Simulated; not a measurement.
All-electron atom: S2+ in [Ne] 3s2 3p2. Calculated with a radial shooting solver on a logarithmic mesh with Libxc functionals: scalar-relativistic Kohn-Sham, PBE, spin-polarised, spherical densities, point nucleus; open shells are filled with parallel spins first.

Unscreened Slater integrals over Kohn-Sham orbitals (cm^-1). They are taken over the spin-up orbitals. Empty in this configuration: 3d.

integral,value
"F0(3p,3p)",112890
"F2(3p,3p)",57720
"F0(3p,3s)",118710
"G1(3p,3s)",79364
"F0(3p,2p)",152830
"F2(3p,2p)",26569
"G0(3p,2p)",10804
"G2(3p,2p)",10747
"F0(3p,2s)",151050
"G1(3p,2s)",8322.0
"F0(3p,3d)",96655
"F2(3p,3d)",46553
"G1(3p,3d)",58372
"G3(3p,3d)",35122
"F0(3s,3s)",125600
"F0(3s,2p)",166250
"G1(3s,2p)",12636
"F0(3s,2s)",164790
"G0(3s,2s)",10097
"F0(3s,3d)",100420
"G2(3s,3d)",42983
"F0(2p,2p)",456080
"F2(2p,2p)",210950
"F0(2p,2s)",431780
"G1(2p,2s)",255880
"F0(2p,3d)",116440
"F2(2p,3d)",14437
"G1(2p,3d)",7895.4
"G3(2p,3d)",4417.6
"F0(2s,2s)",415770
"F0(2s,3d)",116360
"G2(2s,3d)",6336.0
"F0(3d,3d)",85694
"F2(3d,3d)",41754
"F4(3d,3d)",26450

Derived for the open shells (J is the average intra-shell exchange parameter used in DFT+U). 3p: J = F2/5 = 11540 cm^-1; in LS coupling 1D lies 6 F2/25 = 13850 cm^-1 above 3P.

The run behind this took 0.15 s (wall time) on one thread (processor not recorded).
